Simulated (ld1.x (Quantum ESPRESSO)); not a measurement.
Results of a calculation; reference values are marked as such.
Hardness and transferability of assorted potentials

Generated with ld1.x 7.5 (TM, RRKJ, ultrasoft, PAW), atompaw 4.2 or ONCVPSP 4.0.1. The cutoff is in Ry: for ld1.x and atompaw files where the sum of valence levels is converged to 10 mRy in a Bessel basis, for ONCV files where the hardest occupied wave has 1 mHa per electron of residual kinetic energy. The error is the largest all-electron minus pseudo excitation energy over each file’s own four to seven test configurations (ionisations up to +4, promotions, holes and added fractions of an electron), all of which were solved. The labels leave out finer settings (local radius, basis sizes, second energies), which also bear on the numbers. Spin-polarised tests are not counted. The rows are a selection from randomly drawn settings: files with unsolved tests, undetermined cutoffs or missed reference levels are left out.

A true bound ghost makes a file unfit for plane-wave use even where its test errors are small: the radial tests pick states by their node count and pass the ghost by.

| element | potential | cutoff (Ry) | largest error (meV) | bound ghosts |
| --- | --- | --- | --- | --- |
| F | TM, PBE, scalar-relativistic, rc 0.80/1.00/0.80 (spd), local s, core correction yes, reference 2s2 2p5 | 160 | +180 | none |
| Se | TM semilocal, PBE, scalar-relativistic, rc 1.20/1.85 (sp), local s, core correction yes, reference 4s1.75 4p4.25 | 70 | -104 | none |
| Zr | TM, PBEsol, scalar-relativistic, rc 3.15/4.20/2.50/4.50 (spdf), local s, core correction yes, reference 4d2 5s2 5p0 | 25 | -297 | none |
| Os | TM, PBE, scalar-relativistic, rc 1.30/1.20/1.45 (spd), local s, core correction no, reference 5s2 5p6 5d5 6s0 6p0 | 120 | +1354 | none |
| At | TM, LDA (PZ), scalar-relativistic, rc 1.35/1.70 (sp), local p, core correction yes, reference 6s2 6p5 | 110 | -303 | s |

Question: Fill in the row for Al: PAW, PBE, scalar-relativistic, rc 1.85/2.50 (sp), local smoothed, core correction yes, reference 3s2 3p0.

Answer: cutoff 8 Ry, largest error -9.4 meV, bound ghosts: none.

Question: Fill in the row for Se: RRKJ, PBE, scalar-relativistic, rc 1.35/1.70 (sp), local p, core correction no, reference 4s2 4p4.

Answer: cutoff 25 Ry, largest error -116 meV, bound ghosts: s.

Time and hardware: 7 timed runs behind this needed 0.88 to 2.4 s of wall time each (median 1.6 s), on one thread (processor not recorded).
